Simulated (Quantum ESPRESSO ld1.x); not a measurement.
Values are calculated unless marked as measured or tabulated.
At0.1+, 84.9 electrons, occupied as [Ar] 3d10 4s(up 1, down 0.9) 4p6 4d10 4f14 5s2 5p6 5d10 6s2 6p5 (fractional occupations, a model configuration).

Code: ld1.x of Quantum ESPRESSO 7.5. Model: scalar-relativistic Kohn-Sham, LDA (Slater exchange, VWN5 correlation), spin-polarised, spherical densities, point nucleus; open shells are filled with parallel spins first.

Energy parts (eV):
total: -621843.5
kinetic: 710715.0
electron-nucleus: -1558672.4
Hartree: 236972.7
exchange-correlation: -10858.8

Orbitals (lengths in bohr, moments of r in powers of bohr; <r^-3> diverges for s and p1/2; r(max) is where P^2 peaks):
| orbital | occ. | eigenvalue (eV) | r(max) | <r^-3> |
|---|---|---|---|---|
| 1s up | 1 | -95875.8 | 0.009299 | - |
| 1s down | 1 | -95875.6 | 0.009299 | - |
| 2s up | 1 | -17385.9 | 0.05433 | - |
| 2s down | 1 | -17385.8 | 0.05433 | - |
| 2p up | 3 | -14788.2 | 0.04556 | 34170 |
| 2p down | 3 | -14788.1 | 0.04556 | 34170 |
| 3s up | 1 | -4244.46 | 0.1533 | - |
| 3s down | 1 | -4244.36 | 0.1533 | - |
| 3p up | 3 | -3507.84 | 0.1542 | 8035 |
| 3p down | 3 | -3507.74 | 0.1542 | 8035 |
| 3d up | 5 | -2791.08 | 0.1257 | 952.3 |
| 3d down | 5 | -2790.99 | 0.1257 | 952.3 |
| 4s up | 1 | -1001.38 | 0.3434 | - |
| 4s down | 0.9 | -1001.17 | 0.3434 | - |
| 4p up | 3 | -760.065 | 0.3637 | 2022 |
| 4p down | 3 | -759.870 | 0.3637 | 2022 |
| 4d up | 5 | -491.755 | 0.3684 | 214.1 |
| 4d down | 5 | -491.572 | 0.3684 | 214.1 |
| 4f up | 7 | -198.040 | 0.3268 | 45.14 |
| 4f down | 7 | -197.871 | 0.3268 | 45.14 |
| 5s up | 1 | -188.723 | 0.7344 | - |
| 5s down | 1 | -188.641 | 0.7345 | - |
| 5p up | 3 | -118.716 | 0.8179 | 415.0 |
| 5p down | 3 | -118.633 | 0.8180 | 415.1 |
| 5d up | 5 | -41.3051 | 0.9631 | 31.30 |
| 5d down | 5 | -41.1681 | 0.9629 | 31.40 |
| 6s up | 1 | -20.8982 | 1.704 | - |
| 6s down | 1 | -20.4389 | 1.700 | - |
| 6p up | 3 | -7.9222 | 2.151 | 41.63 |
| 6p down | 2 | -7.4345 | 2.150 | 41.34 |

The highest occupied level is 6p down at -7.435 eV. Summed over all electrons, <r^2> = 74.91 bohr^2, which gives a Langevin (diamagnetic) susceptibility term of -59.3 x 10^-6 cm^3/mol.

Cost: the calculation behind this took 0.94 s of wall time on one thread (processor not recorded).
